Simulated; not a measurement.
Values are calculated unless marked as measured or tabulated.
Ionisation of the einsteinium ion Es+, [Rn] 5f11 7s1, to Es2+, [Rn] 5f11, under several functionals. Scalar-relativistic Kohn-Sham, spin-unpolarised, spherical densities, finite nucleus; a radial shooting solver on a logarithmic mesh with Libxc functionals. Known Delta-SCF values: XLYP 12.674 eV; BLYP 12.595 eV. What does TASK exchange with Perdew-Wang LDA correlation give, and what is its highest occupied eigenvalue?

Answer. 10.568 eV by Delta-SCF; the 7s eigenvalue is -8.642 eV. NIST: 12.2 eV (semi-empirical).

Beside tabulated values, note that spin-unpolarised runs miss the spin-polarisation part of the exchange energy of open shells, and scalar-relativistic runs lack spin-orbit coupling.

Cost: 20 timed runs behind this took 0.22 to 0.26 s of wall time each (median 0.24 s), on one thread (processor not recorded).
